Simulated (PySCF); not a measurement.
Species: CH3CuNPS (singlet state).
Geometry (PBE0-D3(BJ)/def2-SVP, Å), atoms numbered from 1 in this order:
```xyz
8
CH3CuNPS angstrom
Cu    -0.010    0.016   -0.178
P      0.006   -0.031    1.996
H      0.071    1.194    2.708
H      1.054   -0.715    2.662
H     -1.092   -0.613    2.679
N     -0.012    0.044   -1.993
C      0.033    0.022   -3.180
S      0.087   -0.002   -4.778
```

The calculation used TDDFT CAM-B3LYP/def2-SVPD, vertical, gas phase, core orbitals frozen in the response (PySCF 2.14.0, density-fitted response routines).

Transition dipole moments from the ground state, in atomic units and in the frame of the coordinates above (overall signs are arbitrary), for the states with f of 0.002 or more among the lowest 15:

| state | E (eV) | μx | μy | μz |
| --- | --- | --- | --- | --- |
| S4 | 4.864 | -0.030 | -0.005 | 2.087 |
| S7 | 5.522 | -0.465 | 0.349 | 0.043 |
| S8 | 5.524 | -0.349 | -0.464 | -0.010 |
| S14 | 6.082 | 0.439 | -0.126 | 0.043 |
| S15 | 6.083 | -0.117 | -0.429 | 0.016 |

(1) What oscillator strength does each state have?

(2) What peak molar absorption coefficient would the strongest computed level give as a lone Gaussian band 0.4 eV wide at half height?

## Answers

(1) f = (2/3) ΔE |μ|² with ΔE in hartree (27.2114 eV).

```json
{"state": "S4", "|μ|² (au)": "4.358", "|μ| (D)": "5.31", "f": "0.519"}
{"state": "S7", "|μ|² (au)": "0.340", "|μ| (D)": "1.48", "f": "0.046"}
{"state": "S8", "|μ|² (au)": "0.337", "|μ| (D)": "1.48", "f": "0.046"}
{"state": "S14", "|μ|² (au)": "0.210", "|μ| (D)": "1.17", "f": "0.031"}
{"state": "S15", "|μ|² (au)": "0.198", "|μ| (D)": "1.13", "f": "0.030"}
```

(2) ε(max) = 2.175×10⁸ f / FWHM, with the width in cm⁻¹. S4: 2.175×10⁸ × 0.5193 / 3226 ≈ 35000 L mol⁻¹ cm⁻¹.

S7/S8 and S14/S15 coincide within about 0.01 eV; within a degenerate level the directions of the single components are arbitrary.

The TDDFT CAM-B3LYP/def2-SVPD run behind this (8 atoms in its input) took 34 s on one thread of Arm Neoverse V1, with a peak memory of 0.68 GiB. The host was shared, so the time is rough.
